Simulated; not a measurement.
Species: H2Cl2Si, SMILES `Cl[SiH2]Cl` with one electron removed (charge 1, multiplicity 2), formula H2Cl2Si.

How many basis functions does frozen-core CCSD(T)/cc-pVTZ // CAM-B3LYP-D3(BJ)/def2-TZVP use, how many core orbitals are frozen, and how many electrons are correlated?

130 basis functions and 15 frozen orbitals, which leaves 19 correlated electrons. Core time is of the order of minutes.
